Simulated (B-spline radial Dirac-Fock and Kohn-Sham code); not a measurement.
# Compton profile of Ds¹⁰²⁺

System: Ds¹⁰²⁺, configuration [He] 2s2 2p4 (predicted ground configuration).

These are calculated numbers from a radial atomic solver; the model is the impulse approximation on relativistic Hartree-Fock (Dirac-Fock) wave functions, averaged over the configuration. pz is in atomic units of momentum; subshell profiles are per electron, for a selection of subshells; open shells are spread over both j values by their weights.

```tsv
pz	J total	J 1s1/2	J 2s1/2	J 2p3/2
0	0.09342	0.00538	0.0194	0.0119
2	0.09316	0.00538	0.0193	0.0119
2.9	0.09288	0.00537	0.0191	0.0119
4.2	0.09228	0.00536	0.0189	0.0119
6.1	0.09104	0.00535	0.0183	0.0119
8.8	0.08852	0.00531	0.0171	0.0119
13	0.08305	0.00524	0.0148	0.0116
19	0.07271	0.00508	0.0110	0.0109
27	0.05699	0.00481	0.00642	0.00904
39	0.03630	0.00429	0.00228	0.00569
57	0.01842	0.00343	0.000573	0.00224
83	0.008629	0.00231	0.000447	0.000528
120	0.003901	0.00126	0.000329	8.49e-05
```

J(0) = 0.09342. The 2s1/2 subshell gives the largest part, 42 %.

Mean momentum ⟨p⟩ by subshell (a.u.): 1s1/2 168, 2s1/2 60.3, 2p1/2 76.6, 2p3/2 52.7.
